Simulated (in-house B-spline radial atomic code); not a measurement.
**Db+: [Ne] 3s2 (3p1/2)2 (3p3/2)3 3d10 4s2 4p6 4d10 4f14 5s2 5p6 5d10 5f14 6s2 6p6 6d3 7s2 (with a hole in an inner shell)**

Computed with a radial B-spline atomic code at the basis-set limit: Dirac-Kohn-Sham PBE0, spherical fractional occupations, Fermi nucleus of rms radius 5.95995 fm.

Z_r = [3n² - l(l+1)]/(2<r>); Z_e = n√(-2ε); the last column is Slater's effective charge. Values are occupation-weighted means over j. An effective charge above Z reflects the relativistic contraction of the inner shells.

```csv
shell,electrons,ε (eV),<r> (bohr),Z_r,Z_e,Slater
1s,2,-161490,0.01106,135.60,108.95,104.70
2s,2,-31979,0.04545,132.01,96.96,100.85
2p,6,-25990,0.04402,113.58,87.41,100.85
3s,2,-8488.6,0.1192,113.24,74.93,94.10
3p,5,-6953.4,0.1238,100.95,67.82,94.10
3d,10,-5345.5,0.1169,89.83,59.46,84.85
4s,2,-2368,0.2556,93.90,52.77,78.10
4p,6,-1816.8,0.2781,82.70,46.22,78.10
4d,10,-1263.7,0.2899,72.44,38.55,66.85
4f,14,-780.06,0.2766,65.07,30.29,55.45
5s,2,-585.23,0.5126,73.15,32.79,48.35
5p,6,-401.21,0.5785,63.10,27.15,48.35
5d,10,-208.14,0.6662,51.79,19.56,34.85
6s,2,-101.43,1.098,49.19,16.38,16.35
6p,6,-54.64,1.362,38.91,12.02,16.35
5f,14,-43.225,0.8587,36.68,8.91,23.45
7s,2,-14.864,2.829,25.98,7.32,4.30
6d,3,-11.539,2.188,23.31,5.53,5.30
```

The least bound orbital is 6d5/2 at -10.96 eV, while the most diffuse is 7s1/2 (<r> = 2.829 bohr against 2.248 bohr): energy order and size order differ. The part-filled 3p shell lies below the filled 7s shell in orbital energy.

For the 1s electron the small component carries 17.5 % of the norm, the zero-frequency Breit interaction raises the level by 820.1 eV, self-energy by 616.8 eV, and vacuum polarisation lowers it by 191.2 eV.

Caution: exact exchange at fractional occupations of open shells leaves self-interaction of up to several eV.

Run time: the calculation behind this took 4.1 s (wall time) on one thread (processor not recorded).
